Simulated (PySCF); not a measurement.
Input of a run (PBE0-D3(BJ)/def2-SVP geometry optimisation, gas phase (PySCF 2.14.0)), started from a GFN2-xTB structure with every atom displaced at random (by about 0.01 Å):
```
{"job": {"xc": "PBE0", "basis": "def2-SVP", "d3": "d3bj", "grid": 1, "shake": 0.01, "kind": "geom"}, "charge": 0, "multiplicity": 1}
C      2.237130    -0.183390     0.216470
Si     0.508130    -0.097510     1.047710
C     -0.596610     1.354440     0.513750
C     -1.643030     0.888160    -0.079650
C     -1.780700    -0.568290    -0.206680
C     -0.766090    -1.267100     0.304800
H      2.145560    -0.065970    -0.866090
H      2.728900    -1.092280     0.425570
H      2.851680     0.648840     0.592280
H      0.620160    -0.218650     2.519900
H     -0.417260     2.408170     0.673550
H     -2.464270     1.508750    -0.460740
H     -2.672880    -0.984640    -0.686570
H     -0.757880    -2.345620     0.277970
```

Output (energies in Eh, forces in Eh/bohr):
```
step   0  E = -484.22172316  max force = 0.067745
step   1  E = -484.22855652  max force = 0.016443
step   2  E = -484.22994077  max force = 0.004576
step   3  E = -484.23016701  max force = 0.003949
step   4  E = -484.23029213  max force = 0.001336
step   5  E = -484.23031475  max force = 0.001958
step   6  E = -484.23035226  max force = 0.000735
step   7  E = -484.23036231  max force = 0.000251
optimisation converged
```

Question: Summarise the run.

Answer: The energy falls by 5.4 kcal/mol over 8 energy and gradient evaluations, the largest force component goes from 0.0677 to 2.5e-04 Eh/bohr, and the atoms move by 0.040 Å rms after alignment. The bond that changes most is C3=C4 (both ends alkene CH carbon), which lengthens by 0.060 Å. Bonds longer at the end by more than 0.005 Å: 8 of 14; shorter: 2. Among the angles that change most is C3–Si2–C6, from 88.3° to 92.2°. The energy never rose by more than 1e-6 Eh on the way. The first step brought 79 % of the lowering.

Question: What are the final bond lengths?

Answer: C1–Si2 1.878 Å, Si2–C3 1.877 Å, C3=C4 1.350 Å, C4–C5 1.481 Å, C5=C6 1.350 Å, Si2–C6 1.878 Å, C1–H7 1.100 Å, C1–H8 1.101 Å, C1–H9 1.101 Å, Si2–H10 1.498 Å, C3–H11 1.092 Å, C4–H12 1.096 Å, C5–H13 1.096 Å, C6–H14 1.092 Å. Numbering counts from 1 in the input's order; the species is `[SiH]1(C)C=CC=C1`.

The run used 128 basis functions and 55 SCF cycles in all. Hardware: one thread, Arm Neoverse V1 (aarch64), on a shared host. Cost: 83 s, 0.49 GiB resident at most.

Stationary, but not proved a minimum.
